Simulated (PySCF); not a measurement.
**33S chemical shifts**

PySCF 2.14 calculation with GFN2-xTB structure and shielding tensors at PBE0/pcSseg-1 (GIAO); one conformer, non-relativistic Hamiltonian, in vacuum, rapidly exchanging positions averaged.

Shieldings were converted by a linear fit to measured shifts: 33S (scatter 33.3 ppm rms vs sulfate, solution or neat liquid). Occasional misses reach two or three times the rms, and more in compound classes unlike the fitted ones.

Question: Give the 33S shifts of `CS[Si@@H](C)[SiH2]O[SiH3]`, `C[SiH2]C[SiH2]S[SiH2]O`, `CS[SiH2]CC1=COC(=O)C1`.

Answer: 
```csv
compound,environment,δ (ppm)
CS[Si@@H](C)[SiH2]O[SiH3],"sulfur bonded to C, Si",-501
C[SiH2]C[SiH2]S[SiH2]O,sulfur bonded to 2 Si,-563
CS[SiH2]CC1=COC(=O)C1,"sulfur bonded to C, Si",-519
```

Question: Order these by 33S shift, lowest first.
A. COc1csc(CO[SiH3])c1
B. CS[C@@H]1CC([SiH2]C=O)=CO1
C. CC(=O)/C=C/[Si@H]1OCCS1
D. CS/C=C/[C@H]1OC[SiH2]C1=O
E. CO[Si@H]1CC[P@@H](=S)CC1

Answer: E (-540 ppm, sulfur bonded to P), C (-452 ppm, sulfur bonded to C, Si, in a 5-membered ring), D (-286 ppm, sulfide sulfur), B (-241 ppm, sulfide sulfur), A (-135 ppm, aromatic ring sulfur).

Timing: 8 timed runs behind this (PBE0/pcSseg-1 NMR shielding; inputs of 19 to 22 atoms) needed 29 s to 1.9 min of wall time each (median 68 s), on one thread of various Arm Neoverse and Intel Xeon processors. The hosts were shared with other jobs, which can slow a run.
